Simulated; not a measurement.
The same ligand exchange along the group F, Cl, Br.

Gas-phase electronic energies from the program, PBE0-D4/def2-TZVP geometries. CCSD(T)/CBS adds triple-zeta CCSD(T) − MP2 to the extrapolated MP2 energy (def2 sets, frozen cores). This one scheme is used for every species. Functionals use def2-TZVPP. For Br, Mg outer-core shells are correlated without core-valence functions, which leaves a few kJ/mol of doubt a bond. Scalar relativity is left out up to krypton. One conformer a species, not always the lowest.

| reaction | LDA (SPW92) (kJ/mol) | CCSD(T)/CBS(def2) (kJ/mol) |
| --- | --- | --- |
| `C[O][Mg][F]` + NH₃ → `[NH2][Mg][F]` + CH₃OH | 56 | 62 |
| `C[O][Mg][Cl]` + NH₃ → `[NH2][Mg][Cl]` + CH₃OH | 56 | 62 |
| `C[O][Mg][Br]` + NH₃ → `[NH2][Mg][Br]` + CH₃OH | 57 | 62 |

Largest T1 diagnostic: 0.012, for `C[O][Mg][F]`.

Wall-clock times of runs on species here: PBE0-D4/def2-TZVP vibrational analysis (8 runs), 7.5 s to 2.1 min each. They ran on 2 to 4 threads of AMD EPYC 7R13 or Intel Xeon 6975P-C (where recorded). Some shared hosts; development build.
